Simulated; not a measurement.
The numbers below are computed, except where a source is named.
Species: Br2+. Configuration: [Ar] 3d10 4s2 4p3.

Level of theory: non-relativistic Kohn-Sham, BLYP, spin-unpolarised, spherical densities, point nucleus (a radial shooting solver on a logarithmic mesh with Libxc functionals).

Energy parts (hartree):
total: -2572.91304
kinetic: 2571.55914
electron-nucleus: -6123.03871
Hartree: 1069.17714
exchange-correlation: -90.61061

Orbitals (lengths in bohr, moments of r in powers of bohr; <r^-3> diverges for s and p1/2):
| orbital | occ. | eigenvalue (hartree) | <r^4> | <r> | <r^-3> | <1/r> |
|---|---|---|---|---|---|---|
| 1s | 2 | -481.9787 | 0.00001659 | 0.04368 | - | 34.50 |
| 2s | 2 | -62.69605 | 0.003355 | 0.1937 | - | 7.646 |
| 2p | 6 | -56.61392 | 0.002322 | 0.1671 | 1266 | 7.627 |
| 3s | 2 | -9.30919 | 0.2102 | 0.5626 | - | 2.525 |
| 3p | 6 | -7.18219 | 0.2427 | 0.5687 | 182.2 | 2.414 |
| 3d | 10 | -3.38816 | 0.3919 | 0.5869 | 23.37 | 2.160 |
| 4s | 2 | -1.50126 | 13.57 | 1.615 | - | 0.8210 |
| 4p | 3 | -1.03131 | 25.62 | 1.864 | 17.62 | 0.7036 |
| 5s | 0 | -0.44359 | 450.1 | 3.974 | - | 0.3277 |
| 4d | 0 | -0.42862 | 174.4 | 2.941 | 0.9753 | 0.4368 |

The highest occupied level is 4p at -28.063 eV. For comparison, the ionisation energy in NIST's Atomic Spectra Database is 34.87 eV (measured). In exact Kohn-Sham theory the highest level is minus the ionisation energy, but local and semilocal functionals leave it too shallow, through self-interaction and a potential that decays too fast; potentials with the right tail come closer. The electron density at the nucleus is 2.961e+04 e/bohr^3.

Beside tabulated values, note that spin-unpolarised runs miss the spin-polarisation part of the exchange energy of open shells.

The run behind this took 0.07 s on one thread (processor not recorded).
